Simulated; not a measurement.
System: SnH2 (charge +2, singlet). 
Structure (B3LYP-D3(BJ)/def2-TZVP minimum search):
SMILES: [H][H+2].[Sn]
```xyz
3

Sn     0.0002    -0.0006    -0.0940
H      0.3816     0.0404     2.3510
H     -0.3914    -0.0091     2.3498
```
Charge +2, spin multiplicity 1.

Wanted: vertical electron affinity (to the doublet state of charge +1; a negative value means that the extra electron is unbound and the number depends on the basis; each state is the SCF solution reached for its spin), in eV. Correlated levels leave the core frozen unless marked. Open shells are spin-unrestricted. No spin-orbit coupling. The frozen core is the preceding noble-gas configuration, with the filled d and f shells of earlier blocks. In def2 rows, elements after Kr have scalar-relativistic effective core potentials. CBS(X,Y): correlation extrapolated as X^-3; Hartree-Fock from the larger set.

| level | program | vertical electron affinity (eV) |
|---|---|---|
| HF/def2-TZVPPD | unnamed code | 13.43 |

Task: Predict the CCSD(T)/CBS(def2-TZVPPD,def2-QZVPPD) result.

Result: 13.77 eV, so HF/def2-TZVPPD differs from it by -0.34 eV.
